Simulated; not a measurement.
Values are calculated unless marked as measured or tabulated.
Neutral protactinium, 91 electrons, occupied as [Rn] 5f2 6d1 7s2. Code: a radial shooting solver on a logarithmic mesh with Libxc functionals. Model: scalar-relativistic Kohn-Sham, PBEsol, spin-unpolarised, spherical densities, finite nucleus; Fermi nuclear charge, rms radius 5.6995 fm.

Unscreened Slater integrals over Kohn-Sham orbitals (eV).

integral,value
"F0(5f,5f)",15.672
"F2(5f,5f)",7.5098
"F4(5f,5f)",4.8065
"F6(5f,5f)",3.4939
"F0(5f,6d)",9.3026
"F2(5f,6d)",3.1480
"F4(5f,6d)",1.7258
"G1(5f,6d)",2.3346
"G3(5f,6d)",1.5928
"G5(5f,6d)",1.1585
"F0(5f,7s)",7.4445
"G3(5f,7s)",0.62710
"F0(5f,6p)",13.984
"F2(5f,6p)",6.5391
"G2(5f,6p)",4.9339
"G4(5f,6p)",3.5254
"F0(6d,6d)",7.4569
"F2(6d,6d)",3.7797
"F4(6d,6d)",2.4577
"F0(6d,7s)",6.4948
"G2(6d,7s)",2.6233
"F0(6d,6p)",9.1434
"F2(6d,6p)",3.9422
"G1(6d,6p)",4.0216
"G3(6d,6p)",2.5020
"F0(7s,7s)",5.9597
"F0(7s,6p)",7.3483
"G1(7s,6p)",0.68554
"F0(6p,6p)",13.148
"F2(6p,6p)",7.1729

Derived for the open shells (J is the average intra-shell exchange parameter used in DFT+U). 5f: F4/F2 = 0.640, F6/F2 = 0.465, J = (286 F2 + 195 F4 + 250 F6)/6435 = 0.6152 eV. 6d: Racah B = F2/49 - 5 F4/441 = 0.04927 eV, C = 35 F4/441 = 0.1951 eV, C/B = 3.96, F4/F2 = 0.650, J = (F2 + F4)/14 = 0.4455 eV.

The run behind this took 0.19 s on one thread (processor not recorded).
